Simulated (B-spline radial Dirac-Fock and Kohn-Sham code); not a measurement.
**Scattering functions of Pd²⁺**

System: the Pd²⁺ ion, configuration [Kr] 4d6 5s2 (not the ground configuration).

Model: relativistic Hartree-Fock (Dirac-Fock) wave functions, averaged over the configuration. Program: a radial atomic solver. f₀ is the Fourier transform of the spherical electron density, S the Waller-Hartree incoherent function, and s = sin θ/λ.

| s (Å⁻¹) | f₀ | S |
| --- | --- | --- |
| 0 | 44.000 | 0.000 |
| 0.06 | 43.038 | 1.241 |
| 0.07 | 42.709 | 1.626 |
| 0.09 | 41.940 | 2.462 |
| 0.11 | 41.051 | 3.330 |
| 0.13 | 40.074 | 4.183 |
| 0.16 | 38.511 | 5.397 |
| 0.2 | 36.371 | 6.907 |
| 0.25 | 33.769 | 8.705 |
| 0.31 | 30.886 | 10.759 |
| 0.38 | 27.917 | 12.956 |
| 0.46 | 25.063 | 15.233 |
| 0.57 | 21.999 | 18.072 |
| 0.7 | 19.331 | 20.928 |
| 0.86 | 16.798 | 23.659 |
| 1.06 | 14.070 | 26.291 |
| 1.31 | 11.096 | 28.972 |
| 1.61 | 8.434 | 31.593 |
| 1.98 | 6.521 | 34.091 |
| 2.43 | 5.373 | 36.300 |
| 2.99 | 4.483 | 38.231 |
| 3.68 | 3.501 | 39.852 |
| 4.53 | 2.509 | 41.105 |

f₀ starts at the number of electrons, 44, and has fallen to half at s ≈ 0.57 Å⁻¹. The sum of ⟨r²⟩ over the electrons is 37.84 bohr².

Values without a named source are computed, but for edge energies of neutral atoms, which are taken from tables.
